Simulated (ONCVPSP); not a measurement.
## Scattering properties, ONCV potential for copper

- Element: Cu (Z = 29)
- Generator: ONCVPSP 4.0.1
- Type: optimised norm-conserving Vanderbilt (ONCV)
- Functional: LDA (Perdew-Wang 92)
- Relativity: scalar-relativistic
- Frozen core: [Ne]
- Valence charge: 19
- Reference configuration: 3s2 3p6 3d10 4s1
- Partial waves: 3s+4s: rc 1.40 bohr, ncon 4, nbas 8, qcut 9.7 1/bohr, 2 projectors; 3p: rc 1.10 bohr, ncon 4, nbas 9, qcut 10.8 1/bohr, 2 projectors, debl 2.3 Ha; 3d: rc 0.75 bohr, ncon 5, nbas 9, qcut 13.4 1/bohr, 1 projector
- Local potential: polynomial inside 0.55 bohr (lpopt 5, dvloc0 9.5 Ha)
- Core correction: Teter function, fcfact 5.5, rcfact 1.05

In the p channel the program set the typed energies aside and used -2.647, 0.250 Ha.

The phase is arctan(r·R′/R) of the radial function R(r), unwrapped; energies in Ha, scanned from -6 to 5 Ha. A pole is an energy at which the radial function vanishes at the test radius. The pseudo phase is shifted by a multiple of π to meet the all-electron one at the reference energy, and phase errors are pseudo minus all-electron; the curves can meet again beyond the range given. Levels narrower than the energy grid can be missing from the lists of poles.

```tsv
channel	radius (bohr)	reference energy (Ha)	poles, all-electron	poles, pseudo	unbroken range about the reference energy with phases within 0.05 rad	phase error 1 Ha above the reference energy (rad)
s	1.42	-0.18	-3.95	-3.95	the whole range	-0.001
p	1.12	-2.65	-1.31	-1.31	the whole range	+0.000
d	0.76	-0.20	none	none	the whole range	+0.001
```

Phases in the s channel:

```json
{"E (Ha)": "-5.96", "all-electron": "1.212", "pseudo": "1.211"}
{"E (Ha)": "-5.40", "all-electron": "1.123", "pseudo": "1.123"}
{"E (Ha)": "-4.84", "all-electron": "0.811", "pseudo": "0.811"}
{"E (Ha)": "-4.28", "all-electron": "-1.208", "pseudo": "-1.208"}
{"E (Ha)": "-3.72", "all-electron": "-1.667", "pseudo": "-1.667"}
{"E (Ha)": "-3.16", "all-electron": "-1.788", "pseudo": "-1.788"}
{"E (Ha)": "-2.60", "all-electron": "-1.866", "pseudo": "-1.866"}
{"E (Ha)": "-2.04", "all-electron": "-1.942", "pseudo": "-1.942"}
{"E (Ha)": "-1.48", "all-electron": "-2.034", "pseudo": "-2.034"}
{"E (Ha)": "-0.92", "all-electron": "-2.163", "pseudo": "-2.163"}
{"E (Ha)": "-0.36", "all-electron": "-2.366", "pseudo": "-2.366"}
{"E (Ha)": "0.20", "all-electron": "-2.714", "pseudo": "-2.714"}
{"E (Ha)": "0.76", "all-electron": "-3.247", "pseudo": "-3.248"}
{"E (Ha)": "1.32", "all-electron": "-3.769", "pseudo": "-3.770"}
{"E (Ha)": "1.88", "all-electron": "-4.101", "pseudo": "-4.103"}
{"E (Ha)": "2.44", "all-electron": "-4.293", "pseudo": "-4.295"}
{"E (Ha)": "3.00", "all-electron": "-4.412", "pseudo": "-4.414"}
{"E (Ha)": "3.56", "all-electron": "-4.492", "pseudo": "-4.495"}
{"E (Ha)": "4.12", "all-electron": "-4.549", "pseudo": "-4.553"}
{"E (Ha)": "4.68", "all-electron": "-4.594", "pseudo": "-4.599"}
```

The ONCVPSP run behind this took 3.1 s on one thread (processor not recorded).
